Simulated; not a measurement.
Input:

Input:
```yaml
crystal:
  periodic: [false, false, false]
  atoms:
    - {symbol: Sn, position_ang: [-0.00000000, -0.00000000, -0.01222181]}
    - {symbol: O, position_ang: [-0.00000000, -0.00000000, -1.81101756]}
    - {symbol: O, position_ang: [0.00000000, 0.00000000, 1.88740388]}
basis:
  gaussian:
    orbitals: def2-TZVPD
hamiltonian:
  xc: {name: B3LYP}
total_charge: 1
magnetization: {spin_polarized: true, initial_magnetization: 1}
output: {forces: true}
```

**Question.** Predict the final energy.

**Answer.** -364.41594 Eh (B3LYP/def2-TZVPD). The basis has 136 functions.
